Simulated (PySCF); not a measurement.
Ga(TeMe2)F3, C2H6F3GaTe.
Geometry (PBE0-D3(BJ)/def2-SVP, Å), atoms numbered from 1 in this order:
```
atom  x, y, z in Å
Ga1    0.4573    0.8096   -1.7864
Te2    0.7051    0.7933    0.8956
C3     1.0897   -1.3186    0.9100
C4    -1.4342    0.5932    0.9398
H5     0.5518   -1.7354    0.0489
H6     0.7456   -1.7391    1.8625
H7     2.1725   -1.4593    0.7980
H8    -1.6850   -0.2184    0.2451
H9    -1.7666    0.3863    1.9636
H10   -1.8432    1.5408    0.5666
F11    2.0308    0.8990   -2.5522
F12   -0.6437    2.1674   -1.9956
F13   -0.3494   -0.7708   -1.8735
```

The calculation used TDDFT PBE0/def2-SVPD, vertical, gas phase, core orbitals frozen in the response, def2 core potentials past Kr in PySCF. Spin–orbit coupling is left out.

Lowest singlets, with some entries withheld (?).

| state | ν̃ (cm⁻¹) | f | main configurations (H = HOMO, L = LUMO) |
| --- | --- | --- | --- |
| S1 | 41460 | ? | H→L (99%) |
| S2 | 48970 | ? | H→L+1 (89%) |
| S3 | 52460 | ? | H→L+2 (90%) |
| S4 | 56210 | ? | H-1→L (86%) |
| S5 | 58410 | ? | H-1→L+1 (83%) |
| S6 | 59900 | ? | H→L+3 (95%) |
| S7 | 62640 | ? | H-2→L (82%) |
| S8 | 62980 | ? | H-3→L (40%), H-1→L+2 (38%) |
| S9 | 63410 | ? | H-2→L+1 (45%), H-4→L (25%), H-2→L (15%) |
| S10 | 63580 | ? | H-3→L (18%), H-4→L (16%), H-5→L (16%) |
| S11 | 63810 | ? | H-4→L (43%), H-5→L (22%), H-2→L+1 (14%) |
| S12 | 64090 | ? | H→L+4 (52%), H-3→L+1 (16%), H-4→L+1 (9%) |
| S13 | 64360 | ? | H-6→L (30%), H-4→L+1 (26%), H→L+5 (14%) |
| S14 | 64410 | ? | H-5→L (24%), H→L+4 (17%), H-7→L (16%) |
| S15 | 64540 | ? | H→L+5 (44%), H-6→L (29%) |

(1) Supply the missing values.

(2) How far apart are S9 and S13, in eV and cm⁻¹?

(3) Where do the lowest triplets lie (Tamm–Dancoff)?

(4) Which level carries the most intensity, and what share of the listed sum of f?

Answers

(1) 
- S1: f = 0.0017
- S2: f = 0.107
- S3: f = 0.209
- S4: f = 0.091
- S5: f = 0.020
- S6: f = 0.048
- S7: f = 0.0004
- S8: f = 0.0022
- S9: f = 0.0005
- S10: f = 0.0058
- S11: f = 0.0047
- S12: f = 0.052
- S13: f = 0.0033
- S14: f = 0.041
- S15: f = 0.0004

(2) 7.979 − 7.862 = 0.117 eV, or about 950 cm⁻¹.

(3) T1 4.65 eV, H→L (97%); T2 4.94 eV, H→L+1 (95%); T3 5.71 eV, H-1→L (90%); T4 5.99 eV, H→L+2 (75%), H-1→L+1 (11%). E(S1) − E(T1) = +0.49 eV.

(4) S3, with f = 0.209 of 0.587, 36%.

The vertical ionisation energy (ΔSCF) is 10.11 eV, 2.11 eV above S15.

Time: 6.0 min wall (grids of density and orbitals included); peak memory 1.2 GiB. Hardware: Intel Xeon at 2.50 GHz, one thread, no GPU, on a shared host.
